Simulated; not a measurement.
Results of a calculation; reference values are marked as such.
All-electron atom: the phosphorus ion P1.25+ in [Ne] 3s2 3p(up 1, down 0.75) (fractional occupations, a model configuration). Level of theory: scalar-relativistic Kohn-Sham, r2SCAN, spin-polarised, spherical densities, finite nucleus; meta-GGA in the generalised Kohn-Sham scheme; Fermi nuclear charge, rms radius 3.1889 fm (a radial shooting solver on a logarithmic mesh with Libxc functionals).

Normalised radial functions P(r) = r R(r), r in bohr:

r	2p up	2p down
0.003336	0.0012	0.0012
0.00424	0.0020	0.0020
0.005434	0.0032	0.0032
0.006908	0.0051	0.0051
0.008852	0.0081	0.0081
0.01125	0.0128	0.0128
0.01431	0.0202	0.0202
0.01833	0.0320	0.0320
0.0233	0.0497	0.0497
0.02963	0.0765	0.0765
0.03796	0.1180	0.1180
0.04826	0.1768	0.1768
0.06185	0.2632	0.2631
0.07862	0.3776	0.3776
0.09995	0.5262	0.5262
0.1281	0.7143	0.7142
0.1628	0.9201	0.9200
0.207	1.1258	1.1257
0.2652	1.2989	1.2987
0.3372	1.3818	1.3817
0.4321	1.3394	1.3395
0.5493	1.1655	1.1656
0.6983	0.8920	0.8922
0.8948	0.5748	0.5749
1.138	0.3101	0.3100
1.458	0.1317	0.1311
1.853	0.0441	0.0438
2.356	0.0105	0.0104
3.019	0.0015	0.0015
3.838	0.0001	0.0001
4.879	0.0000	0.0000
6.252	0.0000	0.0000

2p up: eigenvalue -140.73 eV, 0 radial nodes, <r> = 0.484 bohr, 90 % of the charge inside 0.808 bohr. 2p down: eigenvalue -140.67 eV, 0 radial nodes, <r> = 0.484 bohr, 90 % of the charge inside 0.808 bohr.

The run behind this took 0.16 s of wall time on one thread (processor not recorded).
